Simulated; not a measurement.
A set of 12 reactions (redistribution), with CCSD(T)/CBS values in kJ/mol:

```json
{"reaction": "`[SiH3][SiH]1B[SiH2]1` + `C[Si]1(Cl)CN1` → `[SiH3][Si]1(Cl)CN1` + `C[SiH]1B[SiH2]1`", "ΔE": "19.9"}
{"reaction": "`N[SiH2]O[SiH2]N` + `N[SiH](F)[Si](N)(Cl)Cl` → `N[SiH2][Si](N)(Cl)Cl` + `N[SiH2]O[SiH](N)F`", "ΔE": "-14.6"}
{"reaction": "`[OH][Al]([Br])[O][SiH3]` + `CC(=N)[SeH]` → `N=C([SiH3])[SeH]` + `C[O][Al]([OH])[Br]`", "ΔE": "200.4"}
{"reaction": "`[NH2][Sc]([NH2])[OH]` + `[OH][Cd][OH]` → `[NH2][Sc]([OH])[OH]` + `[NH2][Cd][OH]`", "ΔE": "-63.1"}
{"reaction": "`F[CH2][ZnH]` + `FCB1N[SiH2]1` → `F[CH2][Zn][F]` + `CB1N[SiH2]1`", "ΔE": "-201.7"}
{"reaction": "`[CH3][V](=[NH])([F])[F]` + `[CH3][Al]([OH])[F]` → `[CH3][V](=[NH])([OH])[F]` + `[CH3][Al]([F])[F]`", "ΔE": "-7.4"}
{"reaction": "`C[NH][AlH][O][SiH3]` + `N[SiH]([SiH3])O[SiH3]` → `[SiH3][O][AlH][O][SiH3]` + `CN[SiH](N)[SiH3]`", "ΔE": "-6.2"}
{"reaction": "`[F][GeH2][SiH3]` + `Cl[SiH]1CO[SiH2]1` → `[F][GeH2][SiH2]Cl` + `C1O[SiH2][SiH2]1`", "ΔE": "10.1"}
{"reaction": "`BCBS` + `O[SiH2][SiH2][SiH2]F` → `BCB[SiH2]F` + `O[SiH2][SiH2]S`", "ΔE": "60.5"}
{"reaction": "`[NH2][Al]([F])[SiH3]` + `CBBO` → `[OH][Al]([F])[SiH3]` + `CBBN`", "ΔE": "-51.4"}
{"reaction": "`[CH3][Ti]([OH])([OH])[Cl]` + `N=C(F)[SiH3]` → `[OH][Ti]([OH])([F])[Cl]` + `CC(=N)[SiH3]`", "ΔE": "-192.6"}
{"reaction": "`[NH2][Al]([F])[SiH3]` + `C=C(Br)N[SiH3]` → `[NH2][Al]([F])[NH][SiH3]` + `C=C([SiH3])Br`", "ΔE": "-134.2"}
```

Gas-phase electronic energies from the program, PBE0-D4/def2-TZVP geometries. CCSD(T)/CBS is the MP2 limit (def2-TZVPP, def2-QZVPP) plus CCSD(T) − MP2 in def2-TZVPP, frozen cores. Functionals use def2-TZVPP. B3LYP here is the variant with VWN-RPA as its local correlation; programs differ in this. Elements past krypton have def2 core potentials. For Br, Cd, Ge, Sc, Se, Ti, V outer-core shells are correlated without core-valence functions, which leaves a few kJ/mol of doubt a bond. Scalar relativity is left out up to krypton. One conformer a species, not always the lowest.

Q: Give the mean, mean absolute and largest difference (level minus CCSD(T)/CBS, kJ/mol) for: PBE-D4, r2SCAN-D4, PBE0-D4, B3LYP-D4, ωB97M-V, B2PLYP, r2SCAN, MP2/def2-TZVPP, SCS-MP2/def2-TZVPP, CCSD(T)/def2-TZVPP, MP2/def2-QZVPP, SCS-MP2/def2-QZVPP, HF/CBS(def2), MP2/CBS(def2). (Estimate.)

A: the program gave:
| level | mean | mean absolute | largest |
| --- | --- | --- | --- |
| PBE-D4 | 3.4 | 8.6 | 35.7 |
| r2SCAN-D4 | 2.2 | 4.0 | 14.4 |
| PBE0-D4 | 3.2 | 5.8 | 26.5 |
| B3LYP-D4 | 1.8 | 5.0 | 14.8 |
| ωB97M-V | 1.9 | 3.2 | 16.0 |
| B2PLYP | 0.4 | 3.3 | -8.1 |
| r2SCAN | 2.2 | 4.0 | 14.4 |
| MP2/def2-TZVPP | -1.8 | 3.6 | -9.4 |
| SCS-MP2/def2-TZVPP | -0.7 | 2.7 | -6.7 |
| CCSD(T)/def2-TZVPP | 0.8 | 2.6 | 10.5 |
| MP2/def2-QZVPP | -2.4 | 4.1 | -9.7 |
| SCS-MP2/def2-QZVPP | -1.4 | 2.7 | -8.7 |
| HF/CBS(def2) | 1.4 | 6.2 | 14.8 |
| MP2/CBS(def2) | -2.5 | 4.1 | -12.0 |

The largest T1 diagnostic in the set is 0.031, for `[CH3][V](=[NH])([OH])[F]` (customary mark 0.02).

CCSD(T)/CBS is a level of theory with its own doubt, and the functionals carry their triple-zeta basis error, so these figures describe this set and don't rank the functionals.

Wall-clock times of runs on species here (5 to 15 atoms): PBE-D4/def2-TZVPP single point (47 runs), 0.5 to 10 s each on 2 to 4 threads, plus one NVIDIA H100 GPU for 5 of the runs; r2SCAN-D4/def2-TZVPP single point (47 runs), 0.9 to 15 s each on 2 to 4 threads, plus one NVIDIA H100 GPU for 5 of the runs; CCSD(T)/def2-QZVPP single point, 6.5 s on one NVIDIA H100 GPU, with 2 threads; wB97M-V/def2-TZVPP single point (47 runs), 1.6 to 44 s each on 2 to 4 threads, plus one NVIDIA H100 GPU for 5 of the runs; PBE0-D4/def2-TZVP relaxation (47 runs), 10 s to 5.3 min each on 2 to 4 threads, plus one NVIDIA H100 GPU for 6 of the runs; PBE0-D4/def2-TZVP vibrational analysis (32 runs), 11 s to 5.5 min each on 2 to 4 threads. They ran on various AMD EPYC, Arm Neoverse and Intel Xeon processors (where recorded). Some hosts and some GPUs were shared with other jobs. The program was a development build.
